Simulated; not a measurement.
Program: an electronic-structure code. Geometries: PBE0-D4/def2-TZVP. ΔE: electronic, gas phase. CCSD(T)/CBS is the MP2 limit (def2-TZVPP, def2-QZVPP) plus CCSD(T) − MP2 in def2-TZVPP, frozen cores. Functionals use def2-TZVPP. Scalar relativity is left out up to krypton. Each species was taken in one conformer, which may not be the lowest.

Reaction (formal exchange of groups at a Zn–C bond): `[F][Zn][CH2]Cl` + `C[CH](C)[AlH][OH]` → `[OH][AlH][Zn][F]` + `CC(C)CCl`

| level | ΔE (kcal/mol) |
| --- | --- |
| PBE-D4 | -16.3 |
| revPBE-D4 | -16.5 |
| B97M-V | -17.5 |
| BHLYP-D4 | -17.4 |
| PBE | -16.1 |
| r2SCAN0 | -16.6 |
| CCSD(T)/def2-SVP | -18.7 |
| HF/CBS(def2) | -18.8 |

Problem. What does CCSD(T)/CBS give? (Best estimate.)

Solution. Computed: -16.2 kcal/mol. The listed levels differ from it by -0.1, -0.3, -1.3, -1.2, 0.1, -0.4, -2.5, -2.6 kcal/mol.

Problem. What do rigid-rotor, harmonic-oscillator terms from PBE0-D4/def2-TZVP frequencies (298.15 K, 1 bar) make of the CCSD(T)/CBS value? (An estimate is asked.)

Solution. The program gave: ΔZPE = +2.2 kcal/mol, ΔH = -14.4 kcal/mol, ΔS = -18 J/(mol·K), ΔG = -13.1 kcal/mol. Modes under 50 cm⁻¹ make the entropy rough.

Largest T1 diagnostic among the species: 0.016.

In def2-TZVPP, CCSD(T) changes the Hartree–Fock value by +3.2 kcal/mol (the triples alone add +0.3 kcal/mol) and MP2 by +4.5 kcal/mol. From PBE to PBE0 (25 % exact exchange), in def2-TZVPP and without D4, ΔE moves by −0.8 kcal/mol. At CCSD(T), def2-SVP lies −2.5 kcal/mol from the extrapolated value and def2-TZVPP +0.3 kcal/mol.

Wall-clock times of runs on species here (6 to 14 atoms): revPBE-D4/def2-TZVPP single point (4 runs), 1.5 to 3.1 s each on 2 to 4 threads; BHLYP-D4/def2-TZVPP single point (4 runs), 2.4 to 5.5 s each on 2 to 4 threads; MP2/def2-QZVPP single point (2 runs), 26 to 47 s each on 4 threads; CCSD(T)/def2-TZVPP single point (2 runs), 3.2 to 4.3 min each on 4 threads. They ran on various AMD EPYC, Arm Neoverse and Intel Xeon processors. The hosts were shared, and the program was a development build.
